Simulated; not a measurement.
Born–Oppenheimer molecular dynamics of CH6BCl2NO (12 atoms, charge 0, multiplicity 1). It starts at the highest image of a converged band. Of that band: Neighbouring images differ by up to 1.2 eV, so the band resolves the path poorly. A vibrational analysis at the climbing image gives one clearly imaginary mode, 963i cm⁻¹: a first-order saddle point.

All numbers below come from RKS BLYP-D4/cc-pVDZ.

```json
{
 "ensemble": "NVE (velocity Verlet)",
 "time step": "0.5 fs",
 "steps asked": "200",
 "starting velocities drawn for": "100 K",
 "seed": "11937"
}
```

First frame:

```xyz
12
Properties=species:S:1:pos:R:3
B 0.349 0.400 0.128
O -0.280 -0.322 1.454
H -1.174 -0.666 1.235
Cl 2.061 -0.214 -0.129
Cl -0.819 0.141 -1.286
N 0.264 1.800 0.805
H 1.198 2.097 1.120
C -0.452 2.938 0.186
H -1.490 2.640 -0.052
H -0.482 3.790 0.893
H 0.030 3.271 -0.758
H -0.332 0.809 1.691
```

How far do the bonds stretch over the last three quarters of this one trajectory? (Pairs bonded in most of those frames.)


```json
{"bond": "B1–Cl4", "mean (Å)": "1.812", "spread (Å)": "0.021", "shortest": "1.78", "longest": "1.85"}
{"bond": "B1–Cl5", "mean (Å)": "1.833", "spread (Å)": "0.023", "shortest": "1.80", "longest": "1.88"}
{"bond": "B1–N6", "mean (Å)": "1.428", "spread (Å)": "0.029", "shortest": "1.39", "longest": "1.50"}
{"bond": "O2–H3", "mean (Å)": "0.984", "spread (Å)": "0.020", "shortest": "0.95", "longest": "1.02"}
{"bond": "O2–H12", "mean (Å)": "0.986", "spread (Å)": "0.025", "shortest": "0.95", "longest": "1.04"}
{"bond": "N6–H7", "mean (Å)": "1.025", "spread (Å)": "0.011", "shortest": "1.01", "longest": "1.04"}
{"bond": "N6–C8", "mean (Å)": "1.478", "spread (Å)": "0.014", "shortest": "1.45", "longest": "1.50"}
{"bond": "C8–H9", "mean (Å)": "1.107", "spread (Å)": "0.002", "shortest": "1.10", "longest": "1.11"}
{"bond": "C8–H10", "mean (Å)": "1.108", "spread (Å)": "0.004", "shortest": "1.10", "longest": "1.12"}
{"bond": "C8–H11", "mean (Å)": "1.113", "spread (Å)": "0.005", "shortest": "1.10", "longest": "1.12"}
```

Pairs bonded in part of these frames only: B1–O2 13 %.

Mean temperature of the second half: 272 K. The conserved energy stayed within 0.068 meV per atom of its start (net change 0.062 meV per atom), so the integration is sound. The kinetic energy rose, since the run started high on the potential surface and went downhill. It ends in pieces (CH4BCl2N + H2O), so much of that is their flight and rotation, not heat. A run of 0.1 ps of so small a system gives no equilibrium averages. The orbitals stay closed-shell, which can raise the energy where a bond breaks towards radicals; this wasn't checked here.

Run time: 5.3 min on 4 threads of Arm Neoverse V1, with other jobs on the host, peak memory 0.19 GiB.
